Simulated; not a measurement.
The same redistribution along the group B, Al, Ga, In.

Isolated molecules relaxed with PBE0-D4/def2-TZVP; ΔE leaves out vibrations. CCSD(T)/CBS adds triple-zeta CCSD(T) − MP2 to the extrapolated MP2 energy (def2 sets, frozen cores). This one scheme is used for every species. DFT in def2-TZVPP. def2 core potentials past Kr. For Br, Ga, In outer-core shells are correlated without core-valence functions, which leaves a few kJ/mol of doubt a bond. Scalar relativity is left out up to krypton. Each species was taken in one conformer, which may not be the lowest.

```csv
reaction,CCSD(T)/CBS(def2) (kJ/mol)
`FB(F)Br` + `C[NH][ZnH]` → `CNB(F)F` + `[ZnH][Br]`,-205
`[F][Al]([F])[Br]` + `C[NH][ZnH]` → `C[NH][Al]([F])[F]` + `[ZnH][Br]`,-86
`[F][Ga]([F])[Br]` + `C[NH][ZnH]` → `C[NH][Ga]([F])[F]` + `[ZnH][Br]`,-79
`[F][In]([F])[Br]` + `C[NH][ZnH]` → `C[NH][In]([F])[F]` + `[ZnH][Br]`,?
```

Question: Fill in the missing values. (An estimate is asked.)

Answer: Computed: `[F][In]([F])[Br]` + `C[NH][ZnH]` → `C[NH][In]([F])[F]` + `[ZnH][Br]`: -36.2 kJ/mol.

Largest T1 diagnostic: 0.016, for `C[NH][In]([F])[F]`.

Wall times of runs on species here (3 to 9 atoms): PBE0-D4/def2-TZVPP single point (10 runs), 1.6 to 5 s each; PBE0-D4/def2-TZVP vibrational analysis (9 runs), 22 s to 3.8 min each. They ran on 2 to 4 threads of various Arm Neoverse and Intel Xeon processors (where recorded). Some hosts were shared, so the times are rough. The program was a development build.
